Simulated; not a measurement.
A set of 12 reactions (ligand exchange), with CCSD(T)/CBS values in kJ/mol:

```tsv
reaction	ΔE
`CN([SiH3])[SiH2]O` + `[CH3][Al]([OH])[SiH3]` → `[CH3][Al]([SiH3])[O][SiH3]` + `CN[SiH2]O`	-55.7
`[SiH3]CC[SiH3]` + `C[SiH2][AlH][OH]` → `C[SiH2][AlH][O][SiH3]` + `CC[SiH3]`	-115.9
`BCC(O)=S` + `OC[SiH2]Br` → `BOC[SiH2]Br` + `CC(O)=S`	-168.5
`N=C([SiH3])BO` + `CC[Si]O` → `CC[Si]O[SiH3]` + `N=CBO`	-115.9
`[SiH3][SiH2]Cl` + `N[SiH2]F` → `F[SiH2]N[SiH2]Cl` + SiH₄	-69.4
`C/C(O)=C\[SeH]` + H₂Se → `[SeH][SeH]` + `C=C(C)O`	-48.4
`BN(C)[SiH2]C` + `OB[SiH3]` → `C[SiH2]OB[SiH3]` + `BNC`	-48.4
`O[SiH2]O[Si](F)(Cl)Cl` + `F[Si](S)(Cl)Cl` → `O[SiH2]S[Si](F)(Cl)Cl` + `O[Si](F)(Cl)Cl`	53.1
`C[CH]([AlH2])CCl` + `FCS` → `FC[S][AlH2]` + `CCCCl`	-143.9
`B[SiH](Cl)[SnH3]` + `NC(=O)S` → `BNC(=O)S` + `Cl[SiH2][SnH3]`	-137.4
`BN(C)[SiH2]C` + NH₃ → `C[SiH2]N` + `BNC`	-3.5
`[SiH3][SiH2]Cl` + `[OH][In]([SH])[Cl]` → `[SiH3][O][In]([SH])[Cl]` + `[SiH3]Cl`	-101.5
```

Calculated with an electronic-structure code (gas phase, PBE0-D4/def2-TZVP geometries, no zero-point term in ΔE). CCSD(T)/CBS is the MP2 limit (def2-TZVPP, def2-QZVPP) plus CCSD(T) − MP2 in def2-TZVPP, frozen cores. This one scheme is used for every species. Functionals use def2-TZVPP. B3LYP here is the variant with VWN-RPA as its local correlation; programs differ in this. def2 core potentials past Kr. For Br, In, Se, Sn outer-core shells are correlated without core-valence functions, which leaves a few kJ/mol of doubt a bond. Scalar relativity is left out up to krypton. Each species was taken in one conformer, which may not be the lowest. Close contacts that the SMILES don't draw, and that count in the energies: Al···F 2.00 Å in `FC[S][AlH2]`.

**Question.** Give the mean, mean absolute and largest difference (level minus CCSD(T)/CBS, kJ/mol) for: PBE0-D4, ωB97M-V, B2PLYP, PBE0, B3LYP, MP2/def2-TZVPP, SCS-MP2/def2-TZVPP, CCSD/def2-TZVPP, CCSD(T)/def2-TZVPP, HF/def2-QZVPP, MP2/def2-QZVPP, SCS-MP2/def2-QZVPP, HF/CBS(def2), CCSD/CBS(def2). (Best estimate.)

**Answer.** Computed: 
```json
{"level": "PBE0-D4", "mean": "5.1", "mean absolute": "8.4", "largest": "21.2"}
{"level": "ωB97M-V", "mean": "-0.8", "mean absolute": "1.6", "largest": "-3.8"}
{"level": "B2PLYP", "mean": "-3.4", "mean absolute": "4.8", "largest": "-8.8"}
{"level": "PBE0", "mean": "4.2", "mean absolute": "9.0", "largest": "21.2"}
{"level": "B3LYP", "mean": "-3.2", "mean absolute": "7.7", "largest": "-13.8"}
{"level": "MP2/def2-TZVPP", "mean": "-0.9", "mean absolute": "3.5", "largest": "-9.2"}
{"level": "SCS-MP2/def2-TZVPP", "mean": "-4.0", "mean absolute": "5.6", "largest": "-13.0"}
{"level": "CCSD/def2-TZVPP", "mean": "-2.2", "mean absolute": "4.3", "largest": "-14.0"}
{"level": "CCSD(T)/def2-TZVPP", "mean": "0.1", "mean absolute": "1.9", "largest": "5.0"}
{"level": "HF/def2-QZVPP", "mean": "-18.1", "mean absolute": "22.8", "largest": "-67.3"}
{"level": "MP2/def2-QZVPP", "mean": "-1.1", "mean absolute": "3.3", "largest": "-8.4"}
{"level": "SCS-MP2/def2-QZVPP", "mean": "-4.2", "mean absolute": "5.3", "largest": "-12.9"}
{"level": "HF/CBS(def2)", "mean": "-18.2", "mean absolute": "23.0", "largest": "-67.3"}
{"level": "CCSD/CBS(def2)", "mean": "-2.3", "mean absolute": "3.2", "largest": "-9.9"}
```

The largest T1 diagnostic in the set is 0.017, for `CC(O)=S` (customary mark 0.02).

CCSD(T)/CBS is a level of theory with its own doubt, and the functionals carry their triple-zeta basis error, so these figures describe this set and don't rank the functionals.

Wall times of runs on species here (3 to 15 atoms): PBE0-D4/def2-TZVPP single point (45 runs), 0.45 to 10 s each on 2 to 4 threads, plus one NVIDIA H100 GPU for 3 of the runs; B97M-V/def2-TZVPP single point (34 runs), 1.2 to 25 s each on 2 to 4 threads; CCSD(T)/def2-QZVPP single point (6 runs), 7.5 to 27 s each on 2 threads, plus one NVIDIA H100 GPU for 2 of the runs; MP2/def2-QZVPP single point (39 runs), 4.4 to 47 s each on 2 to 4 threads, plus one NVIDIA H100 GPU for 4 of the runs; CCSD(T)/def2-TZVPP single point (45 runs), 1 s to 13 min each on 2 to 4 threads, plus one NVIDIA H100 GPU for 6 of the runs; PBE0-D4/def2-TZVP vibrational analysis (33 runs), 4.5 s to 3.4 min each on 2 to 4 threads. They ran on various AMD EPYC, Arm Neoverse and Intel Xeon processors (where recorded). Some hosts and some GPUs were shared with other jobs. The program was a development build.
